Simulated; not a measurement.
# Nudged elastic band run: BFH4OS

The input (input.yaml):

```yaml
crystal:
  periodic: [false, false, false]
  atoms:
    - { symbol: B, position_ang: [0.031773, -0.456341, -0.1242] }
    - { symbol: F, position_ang: [-0.208528, -0.507634, 1.204972] }
    - { symbol: H, position_ang: [1.126812, -0.176232, -0.526327] }
    - { symbol: O, position_ang: [-0.948609, -0.761885, -0.993207] }
    - { symbol: H, position_ang: [-1.777969, -0.97643, -0.545511] }
    - { symbol: S, position_ang: [-0.318258, 2.889942, 0.857823] }
    - { symbol: H, position_ang: [-1.662083, 2.885627, 1.025791] }
    - { symbol: H, position_ang: [-0.154137, 1.857952, 1.718859] }
basis:
  gaussian: { orbitals: cc-pVDZ }
hamiltonian:
  xc: pbe0
  dispersion: d4
neb:
  order_check: false
  images: 5
  f_tol: 0.05
  max_iterations: 60
  final_atoms:
    - { symbol: B, position_ang: [-0.23509761, 0.51862548, -0.34835041] }
    - { symbol: F, position_ang: [0.04561199, -0.09807047, 2.32209725] }
    - { symbol: H, position_ang: [0.83307404, 0.01219319, -0.57429982] }
    - { symbol: O, position_ang: [-1.42628754, -0.07174579, -0.58604358] }
    - { symbol: H, position_ang: [-1.32711723, -0.97993542, -0.89494636] }
    - { symbol: S, position_ang: [-0.22614943, 2.23177816, 0.29129645] }
    - { symbol: H, position_ang: [-1.57557855, 2.35132785, 0.37387477] }
    - { symbol: H, position_ang: [0.00054534, 0.79082599, 2.03457168] }
  initial_path:
    images:
      - { positions_ang: [[0.031773, -0.456341, -0.1242], [-0.208528, -0.507634, 1.204972], [1.126812, -0.176232, -0.526327], [-0.948609, -0.761885, -0.993207], [-1.777969, -0.97643, -0.545511], [-0.318258, 2.889942, 0.857823], [-1.662083, 2.885627, 1.025791], [-0.154137, 1.857952, 1.718859]] }
      - { positions_ang: [[0.02436802, -0.3013403, -0.08319872], [-0.13837206, -0.33882478, 1.3595671], [1.09876319, -0.1087482, -0.54801667], [-1.0351391, -0.50919442, -0.89941962], [-1.75439157, -0.9371525, -0.53389613], [-0.3107029, 2.61353497, 0.80526741], [-1.64171686, 2.74641686, 0.81719378], [-0.15380772, 1.59030737, 1.70070285]] }
      - { positions_ang: [[0.01696305, -0.1463396, -0.04219744], [-0.06821611, -0.17001556, 1.5141622], [1.07071438, -0.0412644, -0.56970634], [-1.1216692, -0.25650384, -0.80563224], [-1.73081415, -0.897875, -0.52228126], [-0.30314779, 2.33712793, 0.75271182], [-1.62135073, 2.60720673, 0.60859657], [-0.15347844, 1.32266274, 1.6825467]] }
      - { positions_ang: [[0.00955807, 0.0086611, -0.00119617], [0.00193983, -0.00120634, 1.66875731], [1.04266557, 0.0262194, -0.59139601], [-1.2081993, -0.00381326, -0.71184486], [-1.70723672, -0.8585975, -0.51066639], [-0.29559269, 2.0607209, 0.70015623], [-1.60098459, 2.46799659, 0.39999935], [-0.15314916, 1.05501811, 1.66439055]] }
      - { positions_ang: [[-0.07199382, 0.17864923, -0.11691425], [0.01649722, -0.03349438, 1.88653729], [0.97280172, 0.021544, -0.58569728], [-1.28089538, -0.02645744, -0.6699111], [-1.58053023, -0.89904348, -0.63875972], [-0.27244493, 2.11773999, 0.56386964], [-1.59251591, 2.42910701, 0.39129116], [-0.10191766, 0.96695407, 1.78778426]] }
      - { positions_ang: [[-0.15354572, 0.34863736, -0.23263233], [0.0310546, -0.06578242, 2.10431727], [0.90293788, 0.0168686, -0.57999855], [-1.35359146, -0.04910162, -0.62797734], [-1.45382373, -0.93948945, -0.76685304], [-0.24929718, 2.17475907, 0.42758305], [-1.58404723, 2.39021743, 0.38258297], [-0.05068616, 0.87889003, 1.91117797]] }
      - { positions_ang: [[-0.23509761, 0.51862548, -0.34835041], [0.04561199, -0.09807047, 2.32209725], [0.83307404, 0.01219319, -0.57429982], [-1.42628754, -0.07174579, -0.58604358], [-1.32711723, -0.97993542, -0.89494636], [-0.22614943, 2.23177816, 0.29129645], [-1.57557855, 2.35132785, 0.37387477], [0.00054534, 0.79082599, 2.03457168]] }
```

Launched with:

```bash
$ dft run input.yaml --threads 2 --pin off --max-ram 3072MiB --backend cpu --events-out ev --progress --plain --runs-dir out
```

Output, in part (warnings, iteration lines, the closing report on the highest movable image, with atoms numbered from 0):

```
NEB end point (image 0): max|allowed force component| = 1.127e-2 eV/Å (the criterion of neb.relax_end_points is 1.000e-2)
NEB end point (image 6): max|allowed force component| = 2.204e-2 eV/Å (the criterion of neb.relax_end_points is 1.000e-2)
NEB iter   1: max|band force component| = 6.528e0 eV/Å  barrier→ = 3.3552 eV  barrier← = 2.7212 eV  Δτ_max = 0.1996 Å  (176 SCF iters)
NEB iter   2: max|band force component| = 2.267e0 eV/Å  barrier→ = 1.6999 eV  barrier← = 1.0660 eV  Δτ_max = 0.1974 Å  (167 SCF iters)
NEB iter   3: max|band force component| = 1.100e0 eV/Å  barrier→ = 1.4255 eV  barrier← = 0.7915 eV  Δτ_max = 0.1827 Å  (161 SCF iters)
NEB iter   4: max|band force component| = 1.095e0 eV/Å  barrier→ = 1.2933 eV  barrier← = 0.6594 eV  Δτ_max = 0.1356 Å  (144 SCF iters)
NEB iter   5: max|band force component| = 1.108e0 eV/Å  barrier→ = 1.2875 eV  barrier← = 0.6535 eV  Δτ_max = 0.0679 Å  (149 SCF iters)
NEB iter   6: max|band force component| = 8.035e-1 eV/Å  barrier→ = 1.2824 eV  barrier← = 0.6484 eV  Δτ_max = 0.0684 Å  (148 SCF iters)
NEB iter   7: max|band force component| = 4.697e-1 eV/Å  barrier→ = 1.2669 eV  barrier← = 0.6329 eV  CI = image 4  Δτ_max = 0.0677 Å  (147 SCF iters)
NEB iter   8: max|band force component| = 4.795e-1 eV/Å  barrier→ = 1.3128 eV  barrier← = 0.6788 eV  CI = image 4  Δτ_max = 0.0680 Å  (148 SCF iters)
NEB iter   9: max|band force component| = 5.563e-1 eV/Å  barrier→ = 1.3347 eV  barrier← = 0.7007 eV  CI = image 4  Δτ_max = 0.1355 Å  (148 SCF iters)
NEB iter  10: max|band force component| = 7.263e-1 eV/Å  barrier→ = 1.3141 eV  barrier← = 0.6801 eV  CI = image 4  Δτ_max = 0.0686 Å  (141 SCF iters)
NEB iter  11: max|band force component| = 8.205e-1 eV/Å  barrier→ = 1.2519 eV  barrier← = 0.6179 eV  CI = image 4  Δτ_max = 0.0681 Å  (147 SCF iters)
NEB iter  12: max|band force component| = 8.331e-1 eV/Å  barrier→ = 1.2041 eV  barrier← = 0.5701 eV  CI = image 4  Δτ_max = 0.1353 Å  (150 SCF iters)
NEB iter  13: max|band force component| = 8.636e-1 eV/Å  barrier→ = 1.1254 eV  barrier← = 0.4914 eV  CI = image 4  Δτ_max = 0.1953 Å  (145 SCF iters)
NEB iter  14: max|band force component| = 9.502e-1 eV/Å  barrier→ = 1.1069 eV  barrier← = 0.4730 eV  CI = image 4  Δτ_max = 0.1962 Å  (147 SCF iters)
NEB iter  15: max|band force component| = 3.398e0 eV/Å  barrier→ = 1.0963 eV  barrier← = 0.4623 eV  CI = image 4  Δτ_max = 0.1022 Å  (149 SCF iters)
NEB iter  16: max|band force component| = 1.269e0 eV/Å  barrier→ = 1.1003 eV  barrier← = 0.4663 eV  CI = image 5  Δτ_max = 0.2000 Å  (145 SCF iters)
NEB iter  17: max|band force component| = 2.614e0 eV/Å  barrier→ = 1.3467 eV  barrier← = 0.7127 eV  CI = image 3  Δτ_max = 0.1017 Å  (167 SCF iters)
NEB iter  18: max|band force component| = 1.248e0 eV/Å  barrier→ = 1.3792 eV  barrier← = 0.7452 eV  CI = image 3  Δτ_max = 0.1001 Å  (150 SCF iters)
NEB iter  19: max|band force component| = 5.559e-1 eV/Å  barrier→ = 1.3249 eV  barrier← = 0.6909 eV  CI = image 3  Δτ_max = 0.2000 Å  (145 SCF iters)
NEB iter  20: max|band force component| = 2.009e0 eV/Å  barrier→ = 1.3089 eV  barrier← = 0.6749 eV  CI = image 3  Δτ_max = 0.1002 Å  (158 SCF iters)
NEB iter  21: max|band force component| = 2.528e-1 eV/Å  barrier→ = 1.2970 eV  barrier← = 0.6630 eV  CI = image 3  Δτ_max = 0.1098 Å  (147 SCF iters)
NEB iter  22: max|band force component| = 1.728e-1 eV/Å  barrier→ = 1.2931 eV  barrier← = 0.6591 eV  CI = image 3  Δτ_max = 0.1993 Å  (143 SCF iters)
NEB iter  23: max|band force component| = 1.224e0 eV/Å  barrier→ = 1.2897 eV  barrier← = 0.6558 eV  CI = image 3  Δτ_max = 0.0980 Å  (146 SCF iters)
NEB iter  24: max|band force component| = 1.667e-1 eV/Å  barrier→ = 1.2891 eV  barrier← = 0.6552 eV  CI = image 3  Δτ_max = 0.1314 Å  (140 SCF iters)
NEB iter  25: max|band force component| = 1.782e-1 eV/Å  barrier→ = 1.2889 eV  barrier← = 0.6549 eV  CI = image 3  Δτ_max = 0.0673 Å  (141 SCF iters)
NEB iter  26: max|band force component| = 1.996e-1 eV/Å  barrier→ = 1.2888 eV  barrier← = 0.6548 eV  CI = image 3  Δτ_max = 0.0336 Å  (127 SCF iters)
NEB iter  27: max|band force component| = 1.125e-1 eV/Å  barrier→ = 1.2888 eV  barrier← = 0.6548 eV  CI = image 3  Δτ_max = 0.0336 Å  (124 SCF iters)
NEB iter  28: max|band force component| = 5.940e-2 eV/Å  barrier→ = 1.2888 eV  barrier← = 0.6548 eV  CI = image 3  Δτ_max = 0.0336 Å  (124 SCF iters)
NEB iter  29: max|band force component| = 5.835e-2 eV/Å  barrier→ = 1.2888 eV  barrier← = 0.6548 eV  CI = image 3  Δτ_max = 0.0168 Å  (117 SCF iters)
NEB iter  30: max|band force component| = 6.636e-2 eV/Å  barrier→ = 1.2888 eV  barrier← = 0.6548 eV  CI = image 3  Δτ_max = 0.0084 Å  (114 SCF iters)
NEB iter  31: max|band force component| = 4.819e-2 eV/Å  barrier→ = 1.2888 eV  barrier← = 0.6548 eV  CI = image 3  Δτ_max = 0.0000 Å  (241 SCF iters)
Total energy: -16333.02116416 eV, -600.2274568634 hartree
Atom 0 at    -0.016628     0.221582    -0.058557 Å, force    -0.000310    -0.000906    -0.000303 eV/Å
Atom 1 at    -0.048990    -0.191545     1.535424 Å, force    -0.000021     0.000405    -0.000478 eV/Å
Atom 2 at     1.110600     0.106012    -0.455722 Å, force     0.000001     0.000198     0.000102 eV/Å
Atom 3 at    -1.022743    -0.396303    -0.744648 Å, force     0.000187     0.000355     0.000872 eV/Å
Atom 4 at    -1.894641    -0.297406    -0.348350 Å, force    -0.000007    -0.000100    -0.000556 eV/Å
Atom 5 at    -0.265509     2.171205     0.533281 Å, force     0.000213     0.000411    -0.000296 eV/Å
Atom 6 at    -1.622144     2.181557     0.536466 Å, force    -0.000212    -0.000014     0.000130 eV/Å
Atom 7 at    -0.150945     0.959898     1.620305 Å, force     0.000150    -0.000348     0.000529 eV/Å
Dipole moment:    -0.456694     0.213217     0.222460 e Å
```

It converged. The profile has 2 maxima (images 3, 5) with wells between them (image 4): this band takes more than one step, which may be the mechanism or a detour left from its start path. A vibrational analysis at the climbing image gives one clearly imaginary mode, 849i cm⁻¹: a first-order saddle point. The orbitals stay closed-shell, which can raise the energy where a bond breaks towards radicals; this wasn't checked here.

Final band (atoms are numbered from 1 in the order of the input):

| image | path coordinate (Å) | energy (kcal/mol) | B1–F2 (Å) | S6–H8 (Å) | B1–S6 (Å) |
| --- | --- | --- | --- | --- | --- |
| 0 | 0.00 | 0.0 | 1.35 | 1.35 | 3.50 |
| 1 | 0.79 | 0.1 | 1.35 | 1.35 | 3.31 |
| 2 | 1.57 | 5.0 | 1.38 | 1.36 | 2.70 |
| 3 | 2.36 | 29.7 | 1.65 | 1.63 | 2.05 |
| 4 | 3.63 | 16.9 | 2.98 | 2.32 | 1.83 |
| 5 | 4.91 | 24.2 | 2.70 | 2.34 | 1.83 |
| 6 | 6.19 | 14.6 | 2.76 | 2.27 | 1.83 |

Time of the run: 3.9 min on 2 threads of Arm Neoverse V2 (shared host), peak memory 0.15 GiB.
